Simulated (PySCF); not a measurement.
ClF₂H₃Si₂, SMILES F[SiH](F)[SiH2]Cl. Atoms are numbered in the order given.

```xyz
8

Si    -1.1820    -0.2161     0.3350
F     -1.9404    -1.6466     0.3426
F     -1.8326     0.6626    -0.8565
Si     1.0796    -0.5640    -0.1485
Cl     1.9931     1.2873     0.0660
H     -1.4596     0.4691     1.6220
H      1.6958    -1.5224     0.8127
H      1.2699    -1.0526    -1.5429
```
Charge 0, spin multiplicity 1.

Geometry: PBE0-D3(BJ)/def2-SVP. This is a generated structure with no PubChem entry under its InChIKey; it may be hypothetical. One conformer was computed; it need not be the lowest.

All values below come from PBE/def2-TZVP (PySCF).

ESP charges are fitted to the potential on shells at 1.4 to 2.0 van der Waals radii. Atomic charges (e):

| atom | ESP fit | meta-Löwdin | IAO |
|---|---|---|---|
| Si1 | 0.58 | 1.07 | ___ |
| F2 | -0.22 | -0.47 | -0.51 |
| F3 | -0.23 | -0.47 | -0.51 |
| Si4 | -0.06 | 0.36 | ___ |
| Cl5 | -0.09 | -0.27 | ___ |
| H6 | -0.07 | -0.10 | -0.14 |
| H7 | 0.04 | -0.06 | -0.09 |
| H8 | 0.05 | -0.05 | -0.08 |

Question: Complete the blanks. (An estimate is asked for; the answer gives what the named calculation found.)

Answer: 
- Si1, IAO: 1.19
- Si4, IAO: 0.43
- Cl5, IAO: -0.30

Computed Mayer and Wiberg (Löwdin basis) orders of the bonds:
```json
[
 {"bond": "Si1–F2", "Mayer": "1.14", "Wiberg": "1.75"},
 {"bond": "Si1–F3", "Mayer": "1.15", "Wiberg": "1.75"},
 {"bond": "Si1–Si4", "Mayer": "0.90", "Wiberg": "1.09"},
 {"bond": "Si4–Cl5", "Mayer": "1.16", "Wiberg": "1.84"},
 {"bond": "Si1–H6", "Mayer": "0.90", "Wiberg": "0.92"},
 {"bond": "Si4–H7", "Mayer": "0.91", "Wiberg": "0.94"},
 {"bond": "Si4–H8", "Mayer": "0.92", "Wiberg": "0.94"}
]
```
